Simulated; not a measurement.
Gas-phase electronic energies from the program, PBE0-D4/def2-TZVP geometries. CBS: MP2 limit from def2 TZ/QZ plus the TZ coupled-cluster correction, frozen cores. This one scheme is used for every species. Functionals use def2-TZVPP. B3LYP here is the variant with VWN-RPA as its local correlation; programs differ in this. HSE06 is defined as in plane-wave codes. For Ga outer-core shells are correlated without core-valence functions, which leaves a few kJ/mol of doubt a bond. Scalar relativity is left out up to krypton. Each species was taken in one conformer, which may not be the lowest.

Reaction (formal exchange of groups at a B–O bond): `O[B](Cl)[GaH2]` + fluoromethane → `FC[B](Cl)[GaH2]` + H₂O

`O[B](Cl)[GaH2]`:

Cartesian coordinates in Å:
```
O -0.609 -0.699 -1.492
B -0.523 -0.364 -0.193
Cl -1.812 -0.920 0.915
Ga 1.044 0.775 0.602
H -1.387 -1.227 -1.712
H 2.334 0.093 1.188
H 0.952 2.343 0.691
```

`CF`:

```xyz
5

C     0.039    0.041   -0.022
F    -0.845   -0.892    0.470
H     0.480    0.591    0.813
H    -0.497    0.731   -0.678
H     0.823   -0.471   -0.584
```

`FC[B](Cl)[GaH2]`:

```xyz
9

F     0.679    1.373   -1.099
C    -0.306    1.353   -0.110
B    -0.474   -0.077    0.496
Cl   -1.681   -0.255    1.755
Ga    0.712   -1.650   -0.202
H    -1.244    1.706   -0.558
H    -0.028    2.082    0.661
H     0.243   -2.552   -1.402
H     2.100   -1.979    0.458
```

H₂O:

Cartesian coordinates in Å:
```
O 0.267 0.058 0.277
H -0.414 -0.618 0.255
H 0.147 0.559 -0.532
```

```tsv
level	ΔE (kJ/mol)	difference from CCSD(T)/CBS
LDA (SPW92)	133.9	3.1
revPBE-D4	128.3	-2.5
BLYP-D4	135.7	4.9
r2SCAN-D4	135.6	4.8
B97M-V	137.4	6.6
PBE0-D4	131.8	1.0
B3LYP-D4	136.7	5.9
r2SCANh-D4	135.7	4.9
r2SCAN0-D4	135.9	5.1
HSE06-D4	132.0	1.2
BHLYP-D4	138.8	8.0
CAM-B3LYP-D4	139.1	8.3
ωB97X-V	134.6	3.8
ωB97M-V	134.8	4.0
B2PLYP	140.7	9.9
PBE-QIDH	136.0	5.2
PBE	133.9	3.1
revPBE	134.4	3.6
r2SCAN	136.5	5.7
PBE0	134.7	3.9
B3LYP	141.8	11.0
r2SCANh	136.7	5.9
r2SCAN0	137.1	6.3
HSE06	134.8	4.0
BHLYP	143.2	12.4
CAM-B3LYP	142.2	11.4
RPA@PBE/def2-TZVPP	135.7	4.9
HF/def2-SVP	156.1	25.3
MP2/def2-SVP	155.1	24.3
CCSD/def2-SVP	151.7	20.9
CCSD(T)/def2-SVP	152.3	21.5
HF/def2-TZVPP	147.6	16.8
MP2/def2-TZVPP	136.8	6.0
SCS-MP2/def2-TZVPP	139.2	8.4
CCSD/def2-TZVPP	135.5	4.7
MP2/def2-QZVPP	134.4	3.6
SCS-MP2/def2-QZVPP	137.0	6.2
HF/CBS(def2)	148.1	17.3
MP2/CBS(def2)	132.5	1.7
CCSD/CBS(def2)	131.2	0.4
CCSD(T)/CBS	130.8	0
```

Largest T1 diagnostic among the species: 0.014.

The D4 term adds −5.1 kJ/mol with B3LYP and −2.9 kJ/mol with PBE0; it sums over pairs of atoms, weighted by their polarisabilities, and B3LYP, whose exchange is more repulsive, gets the larger term. Leaving LDA and LC-ωPBE aside and taking each functional with its dispersion term where it has one, the values spread over 12.4 kJ/mol, from revPBE-D4 to B2PLYP.

CCSD(T)/CBS has its own doubt, a few kJ/mol and more with outer-core shells, so smaller differences from it don't rank the levels.

Wall-clock times of runs on species here (3 to 9 atoms): HSE06-D4/def2-TZVPP single point, 0.65 s on 2 threads; PBE0-D4/def2-TZVPP single point (4 runs), 0.2 to 6.5 s each on 2 to 4 threads; B3LYP-D4/def2-TZVPP single point (4 runs), 0.25 to 9.5 s each on 2 to 4 threads; wB97X-V/def2-TZVPP single point (4 runs), 0.5 to 14 s each on 2 to 4 threads; CCSD(T)/def2-QZVPP single point (2 runs), 1.4 to 16 s each on 2 threads; MP2/def2-QZVPP single point (2 runs), 8.5 to 51 s each on 4 threads. The processor was Intel Xeon at 2.5 GHz (where recorded). Some hosts were shared with other jobs. The program was a development build.
